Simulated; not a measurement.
C$_{5}$H$_{14}$AlN, singlet, geometry from GFN2-xTB (such geometries of metal compounds can be far from the true shape), atoms displaced at random by about 0.03 Å a coordinate; HF/STO-3G, gradient run with an electronic-structure code.

Here is a job for the program.
Input:
```yaml
crystal:
  periodic: [false, false, false]
  atoms:
    - {symbol: Al, position_ang: [-0.13727324, -0.37250437, 0.05563474]}
    - {symbol: C, position_ang: [-0.90129621, -1.72991146, 1.37328437]}
    - {symbol: H, position_ang: [-0.95838785, -2.68387491, 0.88097888]}
    - {symbol: H, position_ang: [-1.82101854, -1.39933844, 1.75179223]}
    - {symbol: H, position_ang: [-0.20776590, -1.82409363, 2.17540823]}
    - {symbol: C, position_ang: [0.29234896, -0.76654769, -1.82082042]}
    - {symbol: C, position_ang: [-0.00185991, -2.23372083, -2.26149503]}
    - {symbol: H, position_ang: [1.31603277, -0.58849308, -2.06653404]}
    - {symbol: H, position_ang: [-0.28527741, -0.06549872, -2.49735285]}
    - {symbol: H, position_ang: [-0.97982407, -2.47933991, -2.07032700]}
    - {symbol: H, position_ang: [0.58106620, -2.93965699, -1.56809527]}
    - {symbol: H, position_ang: [0.23306069, -2.44974278, -3.29680094]}
    - {symbol: N, position_ang: [0.17972227, 1.35774801, 0.67391400]}
    - {symbol: C, position_ang: [-0.03906855, 1.73588066, 1.98287248]}
    - {symbol: C, position_ang: [0.67054757, 2.36309559, -0.20151355]}
    - {symbol: H, position_ang: [0.84897200, 2.17663916, 2.49712202]}
    - {symbol: H, position_ang: [-0.81015106, 2.58204767, 2.03128881]}
    - {symbol: H, position_ang: [-0.47714821, 0.93639676, 2.62928426]}
    - {symbol: H, position_ang: [-0.00144625, 3.19897991, -0.26113097]}
    - {symbol: H, position_ang: [1.57397706, 2.74690767, 0.27608501]}
    - {symbol: H, position_ang: [0.84862686, 2.02377280, -1.15455912]}
basis:
  gaussian:
    orbitals: STO-3G
hamiltonian:
  xc: hf
output: {forces: true}
```

The log (banner, timings and long lists left out):

```
Functional definition: HF
714 factors; integrals over basis functions are off by at most 7.1e-5 eV
mean field evaluation 1: about -13276.2810 eV, gradient 2.3e1 eV
mean field evaluation 2: about -13276.6456 eV, gradient 2.3e1 eV
mean field evaluation 4: about -13278.6014 eV, gradient 1.9e0 eV
mean field evaluation 8: about -13278.6153 eV, gradient 2.8e-2 eV
mean field -13278.61525285 eV, -487.9801099734 hartree, gradient 4.7e-5 eV, S^2 0.000000; 0 other end points of the search recorded, 0 dependent functions left out
the calculation of the forces begins
reference -13278.61525285 eV, -487.9801099734 hartree; 32, 32 occupied and 21, 21 virtual orbitals, 714 factors
Total energy: -13278.61525285 eV, -487.9801099734 hartree
Atom 0 at    -0.137273    -0.372504     0.055635 Å, force    -0.215785     0.902854     1.681784 eV/Å
Atom 1 at    -0.901296    -1.729911     1.373284 Å, force     2.936707     2.270148    -3.371747 eV/Å
Atom 2 at    -0.958388    -2.683875     0.880979 Å, force    -0.552110    -0.302287     0.109503 eV/Å
Atom 3 at    -1.821019    -1.399338     1.751792 Å, force    -1.593337     0.077726     0.557628 eV/Å
Atom 4 at    -0.207766    -1.824094     2.175408 Å, force     0.372250    -0.152117     0.816001 eV/Å
Atom 5 at     0.292349    -0.766548    -1.820820 Å, force    -1.973536     0.682207    -0.457924 eV/Å
Atom 6 at    -0.001860    -2.233721    -2.261495 Å, force     3.819624    -0.361271     2.412588 eV/Å
Atom 7 at     1.316033    -0.588493    -2.066534 Å, force     0.934124     0.397919     0.138958 eV/Å
Atom 8 at    -0.285277    -0.065499    -2.497353 Å, force     0.810765    -1.163349     1.125896 eV/Å
Atom 9 at    -0.979824    -2.479340    -2.070327 Å, force    -3.306291    -0.661459     0.127772 eV/Å
Atom 10 at     0.581066    -2.939657    -1.568095 Å, force    -0.841890     1.344764    -1.916963 eV/Å
Atom 11 at     0.233061    -2.449743    -3.296801 Å, force     0.153103     0.044942    -0.056824 eV/Å
Atom 12 at     0.179722     1.357748     0.673914 Å, force    -1.064910    -7.630690    -4.209492 eV/Å
Atom 13 at    -0.039069     1.735881     1.982872 Å, force    -2.332747     3.482580     4.617144 eV/Å
Atom 14 at     0.670548     2.363096    -0.201514 Å, force     0.632967     2.399158     3.491428 eV/Å
Atom 15 at     0.848972     2.176639     2.497122 Å, force    -0.427602    -0.721784    -0.284318 eV/Å
Atom 16 at    -0.810151     2.582048     2.031289 Å, force     1.124569    -1.245528     0.127689 eV/Å
Atom 17 at    -0.477148     0.936397     2.629284 Å, force     0.850047     0.552717    -0.829039 eV/Å
Atom 18 at    -0.001446     3.198980    -0.261131 Å, force    -0.647731     0.809728    -0.282892 eV/Å
Atom 19 at     1.573977     2.746908     0.276085 Å, force     0.512882     0.453895    -0.897018 eV/Å
Atom 20 at     0.848627     2.023773    -1.154559 Å, force     0.808901    -1.180153    -2.900174 eV/Å
Dipole moment:     0.003881    -0.060373    -0.066606 e Å
```
